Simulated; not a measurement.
All-electron atom: As I in [Ar] 3d10 4s2 4p3.

All-electron calculation, scalar-relativistic Kohn-Sham, r2SCAN, spin-polarised, spherical densities, finite nucleus; open shells are filled with parallel spins first; meta-GGA in the generalised Kohn-Sham scheme; Fermi nuclear charge, rms radius 4.0968 fm. Program: a radial shooting solver on a logarithmic mesh with Libxc functionals.

Energy parts (hartree):
| part | energy |
|---|---|
| total | -2261.24757 |
| kinetic | 2304.84432 |
| electron-nucleus | -5450.83512 |
| Hartree | 968.79224 |
| exchange-correlation | -84.04901 |

Orbitals (lengths in bohr, moments of r in powers of bohr; <r^-3> diverges for s and p1/2; r(max) is where P^2 peaks):
orbital	occ.	eigenvalue (hartree)	<1/r>	<r^-3>	r(max)
1s up	1	-431.8523	33.46	-	0.02974
1s down	1	-431.8458	33.46	-	0.02974
2s up	1	-55.09011	7.385	-	0.1699
2s down	1	-55.08962	7.385	-	0.1699
2p up	3	-48.23033	7.221	1107	0.1364
2p down	3	-48.22592	7.221	1107	0.1364
3s up	1	-7.18038	2.389	-	0.5209
3s down	1	-7.17521	2.387	-	0.5211
3p up	3	-5.03134	2.232	153.0	0.5208
3p down	3	-5.02517	2.231	152.9	0.5211
3d up	5	-1.51624	1.903	16.81	0.4791
3d down	5	-1.50560	1.911	16.92	0.4790
4s up	1	-0.58901	0.6692	-	1.632
4s down	1	-0.47481	0.6818	-	1.611
4p up	3	-0.23190	0.5228	8.467	1.984
4p down	0	-0.10831	0.5349	9.082	1.931

The highest occupied level is 4p up at -6.310 eV. The electron density at the nucleus is 3.597e+04 e/bohr^3 (large components only). Summed over all electrons, <r^2> = 40.12 bohr^2, which gives a Langevin (diamagnetic) susceptibility term of -31.8 x 10^-6 cm^3/mol. The spin density at the nucleus is -1.093 e/bohr^3 (1s -0.327, 2s 0.195, 3s 0.370, 4s -1.331).

The calculation behind this took 0.12 s of wall time on one thread (processor not recorded).
